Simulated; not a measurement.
Values are calculated unless marked as measured or tabulated.
Neutral copernicium inside a hard spherical wall (all orbitals vanish at R), configuration held at [Rn] 5f14 6d10 7s2 and not refilled when levels cross. Code: a radial shooting solver on a logarithmic mesh with Libxc functionals. Model: scalar-relativistic Kohn-Sham, LDA (Slater exchange, Perdew-Wang correlation), spin-polarised, spherical densities, finite nucleus; Fermi nuclear charge, rms radius 6.07 fm (estimated from 0.836 A^(1/3) + 0.57 fm). Eigenvalues in eV for spin up, with the zero of energy where the potential of the charges vanishes at infinity; a dash marks a level that is unbound or too diffuse for the functional's potential to be trusted. A positive occupied level is held by the wall or, in an anion where self-interaction has pushed it up, behind a barrier. The pressure on the wall is -dE/dV.

\begin{tabular}{lrrrrrrrrr}
R (bohr) & E (hartree) & kinetic (hartree) & e(5f) & e(6p) & e(7s) & e(6d) & e(7p, empty) & e(7d, empty) & pressure (GPa) \\ \hline
free & -46886.9235 & 62011.063 & -72.722 & -61.499 & -9.550 & -8.331 & -0.961 & - & 0 \\
20 & -46886.9235 & 62011.063 & -72.722 & -61.499 & -9.550 & -8.331 & -0.960 & 1.013 & < 0.0001 \\
12 & -46886.9235 & 62011.063 & -72.722 & -61.499 & -9.550 & -8.331 & -0.930 & 2.319 & < 0.0001 \\
4 & -46886.5613 & 62013.433 & -67.331 & -56.494 & -4.391 & -3.743 & 10.539 & 30.504 & 92.7 \\
3 & -46884.6347 & 62023.041 & -54.309 & -45.161 & 11.566 & 7.945 & 37.194 & 73.401 & 1170 \\
2.5 & -46880.4764 & 62041.758 & -37.847 & -31.192 & 37.715 & 24.592 & 77.104 & 128.65 & 5280 \\
1.5 & -46799.7655 & 62354.808 & 86.509 & 106.59 & 357.67 & 205.91 & 484.43 & 605.88 & 287000 \\
\end{tabular}

Time and hardware: 7 timed runs behind this took 0.34 to 0.42 s of wall time each (median 0.36 s), on one thread (processor not recorded).
